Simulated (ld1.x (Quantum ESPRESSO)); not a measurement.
## Ce (Z = 58) PAW: all-electron and pseudo phase curves

```json
{
  "Element": "cerium",
  "Generator": "ld1.x (Quantum ESPRESSO) 7.5",
  "Type": "PAW",
  "Functional": "revPBE",
  "Relativity": "scalar-relativistic",
  "Frozen core": "[Kr] 4d10",
  "Valence charge": "12",
  "Reference configuration": "4f0.5 5s2 5p6 5d1.5 6s2 6p0",
  "Partial waves": "5s (bound): rcut 1.90, rcutus 2.50 bohr; 6s (bound): rcut 1.90, rcutus 2.50 bohr; 5p (bound): rcut 2.50, rcutus 3.15 bohr; 6p (bound, empty): rcut 2.50, rcutus 3.15 bohr; 5d (bound): rcut 2.50, rcutus 3.40 bohr; 5d channel at 1.45 Ry: rcut 2.50, rcutus 3.40 bohr; 4f (bound): rcut 1.10, rcutus 1.20 bohr; 4f channel at 0.3 Ry: rcut 1.10, rcutus 1.20 bohr",
  "Local potential": "all-electron potential smoothed inside 3.25 bohr (lloc = -1)",
  "Core correction": "a·sin(br)/r model core, default radius (ld1.x builds one for every PAW set, though the input has nlcc=.false.)",
  "Augmentation charge": "BESSEL, radius 0.80 bohr"
}
```

The phase is arctan(r·u′/u) with u = r·R(r), unwrapped; energies in Ry, scanned from -5 to 5 Ry. A pole is an energy at which the radial function vanishes at the test radius. The pseudo phase is shifted by a multiple of π to meet the all-electron one at the reference energy, and phase errors are pseudo minus all-electron; the curves can meet again beyond the range given. Levels narrower than the energy grid can be missing from the lists of poles.

```tsv
channel	radius (bohr)	reference energy (Ry)	poles, all-electron	poles, pseudo	unbroken range about the reference energy with phases within 0.05 rad	phase error 1 Ry above the reference energy (rad)
s	3.70	-0.28	-3.09, 1.03	-3.09, 1.01, 4.73	below 2.4	-0.002
p	3.70	-0.10	-1.76, 1.86	-1.76, 1.56	below 1.6	-0.028
d	3.70	-0.26	0.05, 3.41	0.05, 3.71	below 4.3	+0.004
f	3.70	-0.61	-0.59, 2.02	-0.59, 2.05	below 2.9	+0.000
```

Phases in the f channel:

```tsv
E (Ry)	all-electron	pseudo
-5.00	1.454	1.454
-4.48	1.448	1.448
-3.96	1.441	1.441
-3.44	1.432	1.432
-2.92	1.421	1.421
-2.40	1.408	1.408
-1.88	1.390	1.390
-1.36	1.364	1.364
-0.84	1.315	1.315
-0.32	-1.853	-1.853
0.20	-2.006	-2.006
0.72	-2.672	-2.670
1.24	-4.324	-4.319
1.76	-4.643	-4.637
2.28	-4.771	-4.760
2.80	-4.900	-4.867
3.32	-5.276	-5.075
3.84	-7.258	-6.334
4.36	-7.671	-7.519
4.88	-7.777	-7.705
```

Cost: the run behind this took 1.6 s on one thread (processor not recorded).
